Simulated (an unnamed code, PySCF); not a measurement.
Al2(mu-OH)2(H)4 (Al2H6O2), SMILES [AlH2][OH].[OH][AlH2] (of the two monomers; the molecule is their bridged dimer), neutral, multiplicity 1. Atoms are numbered in the order given.

```xyz
10

Al     0.0000     0.0000     1.4443
Al     0.0000     0.0000    -1.4443
O      0.0000    -1.1915     0.0000
H      0.0000    -2.1558     0.0000
H      1.3840     0.0000     2.2187
H     -1.3840     0.0000     2.2187
O      0.0000     1.1915     0.0000
H      0.0000     2.1558     0.0000
H      1.3840     0.0000    -2.2187
H     -1.3840     0.0000    -2.2187
```
Charge 0, spin multiplicity 1.

Geometry optimised at TPSSh-D3(BJ)/def2-SVP. The isomer is the one that the SMILES or the coordinates give; other isomers of the formula were not compared.

Two levels are set side by side: PBE-D3(BJ)/def2-SVP (unnamed code) and TPSSh-D3(BJ)/def2-SVP (PySCF). Each level has its own optimised geometry; the coordinates shown are those of the second. Differences are taken from unrounded values.

```json
[
 {"quantity": "mean bond length (Å)", "TPSSh-D3(BJ)": "1.696"},
 {"quantity": "bond Al1–Al2 (Å)", "TPSSh-D3(BJ)": "2.889"},
 {"quantity": "bond Al1–O3 (Å)", "TPSSh-D3(BJ)": "1.872"},
 {"quantity": "bond Al1–O7 (Å)", "TPSSh-D3(BJ)": "1.872"},
 {"quantity": "bond Al2–O3 (Å)", "TPSSh-D3(BJ)": "1.872"},
 {"quantity": "bond Al2–O7 (Å)", "TPSSh-D3(BJ)": "1.872"},
 {"quantity": "bond Al1–H5 (Å)", "TPSSh-D3(BJ)": "1.586"},
 {"quantity": "bond Al1–H6 (Å)", "TPSSh-D3(BJ)": "1.586"},
 {"quantity": "bond Al2–H9 (Å)", "TPSSh-D3(BJ)": "1.586"},
 {"quantity": "bond Al2–H10 (Å)", "TPSSh-D3(BJ)": "1.586"},
 {"quantity": "bond O3–H4 (Å)", "TPSSh-D3(BJ)": "0.964"},
 {"quantity": "bond O7–H8 (Å)", "TPSSh-D3(BJ)": "0.964"}
]
```

Task: What does PBE-D3(BJ) give, and how far is it from TPSSh-D3(BJ)? (Estimate from the structure and the level; the computed values follow.)

Result: 
```json
[
 {"quantity": "mean bond length (Å)", "PBE-D3(BJ)": "1.707", "PBE-D3(BJ) minus TPSSh-D3(BJ)": "0.011"},
 {"quantity": "bond Al1–Al2 (Å)", "PBE-D3(BJ)": "2.906", "PBE-D3(BJ) minus TPSSh-D3(BJ)": "0.017"},
 {"quantity": "bond Al1–O3 (Å)", "PBE-D3(BJ)": "1.883", "PBE-D3(BJ) minus TPSSh-D3(BJ)": "0.011"},
 {"quantity": "bond Al1–O7 (Å)", "PBE-D3(BJ)": "1.883", "PBE-D3(BJ) minus TPSSh-D3(BJ)": "0.011"},
 {"quantity": "bond Al2–O3 (Å)", "PBE-D3(BJ)": "1.883", "PBE-D3(BJ) minus TPSSh-D3(BJ)": "0.011"},
 {"quantity": "bond Al2–O7 (Å)", "PBE-D3(BJ)": "1.883", "PBE-D3(BJ) minus TPSSh-D3(BJ)": "0.011"},
 {"quantity": "bond Al1–H5 (Å)", "PBE-D3(BJ)": "1.600", "PBE-D3(BJ) minus TPSSh-D3(BJ)": "0.014"},
 {"quantity": "bond Al1–H6 (Å)", "PBE-D3(BJ)": "1.600", "PBE-D3(BJ) minus TPSSh-D3(BJ)": "0.014"},
 {"quantity": "bond Al2–H9 (Å)", "PBE-D3(BJ)": "1.600", "PBE-D3(BJ) minus TPSSh-D3(BJ)": "0.014"},
 {"quantity": "bond Al2–H10 (Å)", "PBE-D3(BJ)": "1.600", "PBE-D3(BJ) minus TPSSh-D3(BJ)": "0.014"},
 {"quantity": "bond O3–H4 (Å)", "PBE-D3(BJ)": "0.969", "PBE-D3(BJ) minus TPSSh-D3(BJ)": "0.005"},
 {"quantity": "bond O7–H8 (Å)", "PBE-D3(BJ)": "0.969", "PBE-D3(BJ) minus TPSSh-D3(BJ)": "0.005"}
]
```

Exact exchange shortens and stiffens bonds; PBE has none. Differences between two approximate levels are no errors against the true value.
